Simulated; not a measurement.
Species: the mendelevium ion Md0.9+. Configuration: [Rn] 5f13 7s1.1 (fractional occupations, a model configuration).

Method: Dirac Kohn-Sham, BLYP, spin-unpolarised, spherical densities, point nucleus; open shells are shared between the two j in proportion to 2j + 1; computed with a radial shooting solver on a logarithmic mesh with Libxc functionals.

Energy parts (hartree):
total: -35859.3274
kinetic: 46890.3738
electron-nucleus: -95340.8172
Hartree: 13165.2972
exchange-correlation: -574.1812

Orbitals (lengths in bohr, moments of r in powers of bohr; <r^-3> diverges for s and p1/2):
| orbital | occ. | eigenvalue (hartree) | <r^2> | <r> | <r^-3> | <1/r> |
|---|---|---|---|---|---|---|
| 1s1/2 | 2 | -5374.931 | 0.0001977 | 0.01177 | - | 148.2 |
| 2s1/2 | 2 | -1041.403 | 0.002867 | 0.04852 | - | 38.28 |
| 2p1/2 | 2 | -1006.397 | 0.001932 | 0.03875 | - | 38.06 |
| 2p3/2 | 4 | -779.5962 | 0.003089 | 0.05031 | 49880 | 25.42 |
| 3s1/2 | 2 | -270.4556 | 0.01867 | 0.1271 | - | 13.71 |
| 3p1/2 | 2 | -254.6878 | 0.01662 | 0.1188 | - | 13.57 |
| 3p3/2 | 4 | -201.1505 | 0.02264 | 0.1394 | 12900 | 10.21 |
| 3d3/2 | 4 | -177.4231 | 0.01678 | 0.1196 | 2318 | 10.11 |
| 3d5/2 | 6 | -167.2431 | 0.01835 | 0.1255 | 1678 | 9.509 |
| 4s1/2 | 2 | -72.55945 | 0.08502 | 0.2741 | - | 5.869 |
| 4p1/2 | 2 | -65.29431 | 0.08389 | 0.2712 | - | 5.743 |
| 4p3/2 | 4 | -50.69494 | 0.1094 | 0.3104 | 3584 | 4.592 |
| 4d3/2 | 4 | -39.54092 | 0.1063 | 0.3037 | 616.7 | 4.421 |
| 4d5/2 | 6 | -36.97119 | 0.1140 | 0.3149 | 432.9 | 4.208 |
| 4f5/2 | 6 | -22.26992 | 0.1025 | 0.2971 | 112.8 | 3.973 |
| 4f7/2 | 8 | -21.55184 | 0.1060 | 0.3024 | 104.2 | 3.893 |
| 5s1/2 | 2 | -16.86003 | 0.3456 | 0.5558 | - | 2.667 |
| 5p1/2 | 2 | -13.85737 | 0.3681 | 0.5723 | - | 2.549 |
| 5p3/2 | 4 | -10.03974 | 0.4813 | 0.6546 | 930.2 | 2.105 |
| 5d3/2 | 4 | -5.72736 | 0.5795 | 0.7141 | 137.7 | 1.886 |
| 5d5/2 | 6 | -5.16667 | 0.6261 | 0.7422 | 94.54 | 1.799 |
| 6s1/2 | 2 | -2.48630 | 1.694 | 1.230 | - | 1.100 |
| 6p1/2 | 2 | -1.59826 | 2.134 | 1.375 | - | 0.9711 |
| 6p3/2 | 4 | -1.02629 | 3.171 | 1.672 | 125.8 | 0.7717 |
| 5f5/2 | 5.57143 | -0.45527 | 1.420 | 1.068 | 13.11 | 1.266 |
| 5f7/2 | 7.42857 | -0.37659 | 1.568 | 1.115 | 11.57 | 1.219 |
| 7s1/2 | 1.1 | -0.33691 | 13.58 | 3.473 | - | 0.3599 |

The highest occupied level is 7s1/2 at -9.168 eV. Summed over all electrons, <r^2> = 67.97 bohr^2, which gives a Langevin (diamagnetic) susceptibility term of -53.8 x 10^-6 cm^3/mol. The density falls to 0.001 e/bohr^3 at r = 4.40 bohr.

Timing: the run behind this took 0.28 s of wall time on one thread (processor not recorded).
